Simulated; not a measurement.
Consider the hydrogenolysis of a B–O bond: `CBOC(=O)O` + H₂ → `BC` + `O=C(O)O`.

Computed with an electronic-structure code on PBE0-D4/def2-TZVP structures; ΔE is electronic, products minus reactants. CCSD(T)/CBS is the MP2 limit (def2-TZVPP, def2-QZVPP) plus CCSD(T) − MP2 in def2-TZVPP, frozen cores. This one scheme is used for every species. Functionals use def2-TZVPP. B3LYP here is the variant with VWN-RPA as its local correlation; programs differ in this. One conformer a species, not always the lowest.

(1) Is it downhill or uphill in electronic energy at CCSD(T)/CBS, and by how much? (Estimate.)

(2) What do these levels give: PBE-D4, r2SCAN-D4, B3LYP-D4, ωB97X-V, ωB97M-V, B2PLYP, r2SCAN, B3LYP, MP2/def2-TZVPP, SCS-MP2/def2-TZVPP, CCSD/def2-TZVPP, SCS-MP2/def2-QZVPP? (Estimate.)

Largest T1 diagnostic among the species: 0.014.

Results:

(1) The calculation gave: Uphill: ΔE = +101.2 kJ/mol.

(2) The program gave: PBE-D4 100.0, r2SCAN-D4 103.1, B3LYP-D4 101.8, ωB97X-V 97.3, ωB97M-V 99.9, B2PLYP 98.6, r2SCAN 101.6, B3LYP 94.5, MP2/def2-TZVPP 103.4, SCS-MP2/def2-TZVPP 99.0, CCSD/def2-TZVPP 96.1, SCS-MP2/def2-QZVPP 99.6 kJ/mol.

From PBE to PBE0 (25 % exact exchange), in def2-TZVPP and without D4, ΔE moves by −3.3 kJ/mol. The D4 term adds +7.3 kJ/mol with B3LYP and +4.2 kJ/mol with PBE0; it sums over pairs of atoms, weighted by their polarisabilities, and B3LYP, whose exchange is more repulsive, gets the larger term. In def2-TZVPP, CCSD(T) changes the Hartree–Fock value by +17.0 kJ/mol (the triples alone add +4.6 kJ/mol) and MP2 changes it by +19.7 kJ/mol.

Wall times of runs on species here (2 to 11 atoms): PBE0-D4/def2-TZVPP single point (4 runs), 0.05 to 2.6 s each on 2 to 4 threads; B97M-V/def2-TZVPP single point (3 runs), 0.15 to 4 s each on 2 threads; wB97M-V/def2-TZVPP single point (4 runs), 0.15 to 9.5 s each on 2 to 4 threads; PBE0-D4/def2-TZVP vibrational analysis (3 runs), 0.15 to 41 s each on 2 threads. They ran on Arm Neoverse V1 or Arm Neoverse V2 (where recorded). Some hosts were shared, so the times are rough. The program was a development build.
